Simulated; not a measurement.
A set of 12 reactions (substitution), with CCSD(T)/CBS values in kJ/mol:

```
                                                                                 reaction     ΔE
                                           `C[Si](F)(F)C=O` + H–F → `O=CF` + `C[SiH](F)F`  -22.8
                              `NC[SiH2][NH][AlH2]` + `NBO` → `NBOCN` + `[AlH2][NH][SiH3]`   56.7
                                                          `C=CCCS` + H–F → `C=CCCF` + H₂S   33.0
                                  `CCOC(=O)CC` + `C=CC(=O)O` → `C=CC(=O)OCC` + `CCC(=O)O`   -2.5
                                      `C[CH2][AlH2]` + `OBCCl` → `COBCCl` + `[CH3][AlH2]`   44.7
`F[CH2][Al]1[CH2][CH]1F` + `[CH2]1[NH][AlH]1` → `FC[N]1[CH2][AlH]1` + `F[CH]1[CH2][AlH]1`  -11.8
                           `C=CC[SiH](F)F` + `[OH][AlH2]` → `F[SiH](F)C[O][AlH2]` + `C=C`   89.3
                                             `ClC(Br)(Br)Br` + H–F → `FC(Br)(Br)Br` + HCl    0.6
                                       `CCCCCC` + `[OH][Cd][F]` → `C[O][Cd][F]` + `CCCCC`   65.9
                                   `CC#CBO` + `[OH][AlH][SH]` → `C[O][AlH][SH]` + `C#CBO`   82.0
                                                `CCB(S)Br` + `CBCO` → `CBCOC` + `CB(S)Br`   27.6
                                    `F[Si@H](Cl)[C@H]1BO1` + H₂S → `SC1BO1` + `F[SiH2]Cl`   45.2
```

Isolated molecules relaxed with PBE0-D4/def2-TZVP; ΔE leaves out vibrations. CCSD(T)/CBS is the MP2 limit (def2-TZVPP, def2-QZVPP) plus CCSD(T) − MP2 in def2-TZVPP, frozen cores. This one scheme is used for every species. DFT in def2-TZVPP. B3LYP here is the variant with VWN-RPA as its local correlation; programs differ in this. Elements past krypton have def2 core potentials. For Br, Cd outer-core shells are correlated without core-valence functions, which leaves a few kJ/mol of doubt a bond. Scalar relativity is left out up to krypton. Each species was taken in one conformer, which may not be the lowest.

Task: Give the mean, mean absolute and largest difference (level minus CCSD(T)/CBS, kJ/mol) for: r2SCAN-D4, PBE0-D4, B3LYP-D4, ωB97X-V, PBE, r2SCAN, HF/def2-TZVPP, MP2/def2-TZVPP, SCS-MP2/def2-TZVPP, CCSD(T)/def2-TZVPP, HF/def2-QZVPP, MP2/def2-QZVPP, HF/CBS(def2), CCSD/CBS(def2). (Estimate.)

Result: the program gave:
```
             level   mean  mean absolute  largest
         r2SCAN-D4   -6.8            7.6    -24.7
           PBE0-D4   -3.5            4.6    -14.3
          B3LYP-D4   -7.8            7.8    -17.4
           ωB97X-V   -8.0            8.0    -21.1
               PBE   -7.3            8.9    -21.1
            r2SCAN   -7.4            8.3    -25.8
     HF/def2-TZVPP  -16.7           16.8    -38.1
    MP2/def2-TZVPP    1.6            4.0      7.3
SCS-MP2/def2-TZVPP   -3.6            3.6     -9.7
CCSD(T)/def2-TZVPP   -3.9            4.0     -9.6
     HF/def2-QZVPP  -16.6           16.7    -37.8
    MP2/def2-QZVPP    3.8            5.2     12.7
      HF/CBS(def2)  -16.6           16.7    -37.8
    CCSD/CBS(def2)   -1.0            1.3     -4.6
```

The largest T1 diagnostic in the set is 0.018, for `C[O][Cd][F]` (customary mark 0.02).

CCSD(T)/CBS is a level of theory with its own doubt, and the functionals carry their triple-zeta basis error, so these figures describe this set and don't rank the functionals.

Wall times of runs on species here (2 to 20 atoms): PBE0-D4/def2-TZVPP single point (45 runs), 0.15 to 8.5 s each on 2 to 4 threads, plus one NVIDIA H100 GPU for 4 of the runs; r2SCAN-D4/def2-TZVPP single point (45 runs), 0.45 to 15 s each on 2 to 4 threads, plus one NVIDIA H100 GPU for 4 of the runs; wB97X-V/def2-TZVPP single point (45 runs), 0.4 to 22 s each on 2 to 4 threads, plus one NVIDIA H100 GPU for 4 of the runs; MP2/def2-QZVPP single point (35 runs), 4.8 to 53 s each on 2 to 4 threads, plus one NVIDIA H100 GPU for 5 of the runs; PBE0-D4/def2-TZVP relaxation (45 runs), 0.6 s to 3.1 min each on 2 to 4 threads, plus one NVIDIA H100 GPU for 6 of the runs; PBE0-D4/def2-TZVP vibrational analysis (32 runs), 1.2 s to 5.9 min each on 2 to 4 threads, plus one NVIDIA H100 GPU for 2 of the runs. They ran on various AMD EPYC and Arm Neoverse processors (where recorded). Some hosts and some GPUs were shared with other jobs. The program was a development build.
